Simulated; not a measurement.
Results of a calculation; reference values are marked as such.
Species: Cu4+. Configuration: [Ar] 3d7.

Level of theory: non-relativistic Kohn-Sham, TPSS, spin-polarised, spherical densities, point nucleus; open shells are filled with parallel spins first; meta-GGA in the generalised Kohn-Sham scheme (a radial shooting solver on a logarithmic mesh with Libxc functionals).

Energy parts (hartree):
total: -1635.96333
kinetic: 1634.89529
electron-nucleus: -3851.45691
Hartree: 645.79492
exchange-correlation: -65.19662

Orbitals (lengths in bohr, moments of r in powers of bohr; r(max) is where P^2 peaks):
| orbital | occ. | eigenvalue (hartree) | r(max) | <r^2> |
|---|---|---|---|---|
| 1s up | 1 | -324.6314 | 0.03488 | 0.003746 |
| 1s down | 1 | -324.6315 | 0.03488 | 0.003746 |
| 2s up | 1 | -41.02997 | 0.1995 | 0.06704 |
| 2s down | 1 | -40.95925 | 0.1994 | 0.06688 |
| 2p up | 3 | -36.23531 | 0.1595 | 0.05297 |
| 2p down | 3 | -36.17873 | 0.1594 | 0.05281 |
| 3s up | 1 | -6.73075 | 0.6168 | 0.5749 |
| 3s down | 1 | -6.57874 | 0.6173 | 0.5790 |
| 3p up | 3 | -5.22205 | 0.6160 | 0.6210 |
| 3p down | 3 | -5.07100 | 0.6169 | 0.6281 |
| 3d up | 5 | -2.68059 | 0.5744 | 0.7875 |
| 3d down | 2 | -2.53366 | 0.5779 | 0.8222 |

The highest occupied level is 3d down at -68.944 eV. Virial ratio -V/T = 2.00065. Summed over all electrons, <r^2> = 10.94 bohr^2, which gives a Langevin (diamagnetic) susceptibility term of -8.67 x 10^-6 cm^3/mol. Spin moment in Bohr magnetons: 3.

Cost: the calculation behind this took 0.17 s on one thread (processor not recorded).
